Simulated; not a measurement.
Reaction (formal exchange of groups at a B–O bond): `NB(F)[O][GeH3]` + ethanol → `NB(O)F` + `CC[O][GeH3]`

Calculated with an electronic-structure code (gas phase, PBE0-D4/def2-TZVP geometries, no zero-point term in ΔE). CBS: MP2 limit from def2 TZ/QZ plus the TZ coupled-cluster correction, frozen cores. DFT in def2-TZVPP. For Ge outer-core shells are correlated without core-valence functions, which leaves a few kJ/mol of doubt a bond. Scalar relativity is left out up to krypton. One conformer a species, not always the lowest.

```
             level  ΔE (kcal/mol)
         r2SCAN-D4            2.9
           PBE0-D4            3.0
           ωB97X-V            3.4
               PBE            2.7
   CCSD/def2-TZVPP            3.4
CCSD(T)/def2-TZVPP            3.2
SCS-MP2/def2-QZVPP            3.0
     MP2/CBS(def2)            2.5
```

**Question.** What does CCSD(T)/CBS give? (Estimate.)

**Answer.** The calculation gave: +2.9 kcal/mol. The listed levels differ from it by 0.0, 0.1, 0.5, -0.2, 0.5, 0.3, 0.1, -0.4 kcal/mol.

Largest T1 diagnostic among the species: 0.012.

In def2-TZVPP, CCSD(T) changes the Hartree–Fock value by −1.0 kcal/mol (the triples alone add −0.2 kcal/mol) and MP2 changes it by −1.4 kcal/mol.

CCSD(T)/CBS has its own doubt, a few kJ/mol and more with outer-core shells, so smaller differences from it don't rank the levels.

Wall times of runs on species here (7 to 12 atoms): PBE0-D4/def2-TZVPP single point (4 runs), 1.5 to 3.3 s each; CCSD(T)/def2-TZVPP single point (4 runs), 26 s to 4.1 min each. They ran on 2 to 4 threads of Arm Neoverse V1 or Intel Xeon Platinum 8559C (where recorded). Some hosts were shared, so the times are rough. The program was a development build.
